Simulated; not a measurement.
Molecular dynamics of BCl2H2N

Input:

```yaml
crystal:
  periodic: [false, false, false]
  atoms:
    - { symbol: B, position_ang: [0.4325, 0.4037, 0.2384] }
    - { symbol: Cl, position_ang: [1.1821, -1.5143, -0.4463] }
    - { symbol: "N", position_ang: [-0.8316, 0.1146, -0.0952] }
    - { symbol: H, position_ang: [-0.5236, -1.0966, -0.5621] }
    - { symbol: Cl, position_ang: [1.4633, 1.5217, 0.9007] }
    - { symbol: H, position_ang: [-1.7226, 0.5709, -0.0355] }
magnetization:
  spin_polarized: true
basis:
  gaussian: { orbitals: STO-3G }
hamiltonian:
  xc: pbe
  dispersion: d4
md:
  timestep: 0.5
  n_steps: 150
  ensemble: nve
  temperature: 100.0
  initial_velocities: maxwell_boltzmann
  seed: 916159
```

Run as:

```bash
$ dft run input.yaml --threads 1 --pin off --max-ram 2048MiB --backend cpu --events-out ev --progress --plain --runs-dir out
```

It starts from a rough guess of a transition structure, not a stationary point.

Output, in part (step lines, the closing report, with atoms numbered from 0):

```
md step     0: t =     0.00 fs  T =   100.0 K  F+E_penalty+E_count = -26930.46464033 eV  E_kin = 0.051704 eV  conserved = -26930.41293633 eV  (24 SCF iters)
md step     1: t =     0.50 fs  T =   258.9 K  F+E_penalty+E_count = -26930.54794034 eV  E_kin = 0.133882 eV  conserved = -26930.41405787 eV  (28 SCF iters)
[... lines left out ...]
Total energy: -26932.00557970 eV, -989.7329498851 hartree
Atom 0 at     0.337167     0.121184     0.108206 Å, force     5.419914    -1.984130     0.032018 eV/Å
Atom 1 at     1.349671    -1.391239    -0.365340 Å, force    -1.679193     0.791904     0.069444 eV/Å
Atom 2 at    -0.950053     0.395495    -0.000057 Å, force    -1.484589   -10.598018    -4.572609 eV/Å
Atom 3 at    -1.586033    -0.448956    -0.398256 Å, force     1.044411     2.915364     1.146563 eV/Å
Atom 4 at     1.390284     1.337822     0.808027 Å, force     0.819016     1.470428     0.743686 eV/Å
Atom 5 at    -1.317157     1.188600     0.286714 Å, force    -4.119560     7.404453     2.580897 eV/Å
Dipole moment:    -0.913775     0.127459    -0.075783 e Å
```

The steps, from the saved trajectory:

| time (fs) | T (K) | potential energy less start (eV) | conserved less start (meV/atom) |
| --- | --- | --- | --- |
| 0.0 | 100 | 0.000 | 0.00 |
| 2.5 | 1352 | -0.652 | -0.72 |
| 5.0 | 1563 | -0.753 | 0.46 |
| 7.5 | 3369 | -1.703 | -2.07 |
| 10.0 | 3035 | -1.521 | -0.62 |
| 12.5 | 3773 | -1.907 | -1.28 |
| 15.0 | 2753 | -1.368 | 0.65 |
| 17.5 | 2602 | -1.300 | -1.02 |
| 20.0 | 1677 | -0.817 | -0.25 |
| 22.5 | 2801 | -1.407 | -1.72 |
| 25.0 | 2737 | -1.370 | -1.10 |
| 27.5 | 2580 | -1.286 | -0.66 |
| 30.0 | 3228 | -1.620 | -0.52 |
| 32.5 | 4161 | -2.107 | -1.17 |
| 35.0 | 4040 | -2.053 | -2.58 |
| 37.5 | 2564 | -1.284 | -1.60 |
| 40.0 | 1482 | -0.717 | -0.41 |
| 42.5 | 1759 | -0.859 | -0.11 |
| 45.0 | 2329 | -1.154 | -0.24 |
| 47.5 | 3122 | -1.576 | -2.24 |
| 50.0 | 1759 | -0.859 | -0.23 |
| 52.5 | 2963 | -1.488 | -1.35 |
| 55.0 | 3366 | -1.689 | -0.10 |
| 57.5 | 2663 | -1.331 | -0.95 |
| 60.0 | 816 | -0.370 | 0.11 |
| 62.5 | 1750 | -0.866 | -2.23 |
| 65.0 | 1751 | -0.856 | -0.36 |
| 67.5 | 2714 | -1.357 | -0.85 |
| 70.0 | 2401 | -1.190 | -0.07 |
| 72.5 | 3924 | -1.999 | -3.62 |
| 75.0 | 3059 | -1.541 | -1.84 |

All steps were run. The conserved energy stayed within 4 meV per atom of its start (net change -1.8 meV per atom), so there is no drift, though single steps change it by up to 23 meV in the whole system, a sign of fast motions only just resolved. The system heated up, since it started high on the potential surface and ran downhill. A run of 0.075 ps of so small a system gives no equilibrium averages. The orbitals stay closed-shell, which can raise the energy where a bond breaks towards radicals; this wasn't checked here. Limits of this set-up: minimal basis.

The step under study would form Cl2–H4 and break B1–Cl2, N3–H4. These pairs go: Cl2–H4 1.76 → 3.08 Å, B1–Cl2 2.17 → 1.88 Å, N3–H4 1.33 → 1.13 Å. In the last frame they stand as before the step (other bonds may differ from the relaxed reactants and products). It ends as one piece, BCl2H2N. Pairs count as bonded within 1.25 times the sum of covalent radii (0.12 Å more for H–H).

Last frame:

```xyz
6
Properties=species:S:1:pos:R:3
B 0.337 0.121 0.108
Cl 1.350 -1.391 -0.365
N -0.950 0.396 0.000
H -1.586 -0.449 -0.398
Cl 1.390 1.338 0.808
H -1.317 1.189 0.287
```

The run took 4.2 min on 1 thread of Arm Neoverse V1, with other jobs on the host, peak memory 0.096 GiB.
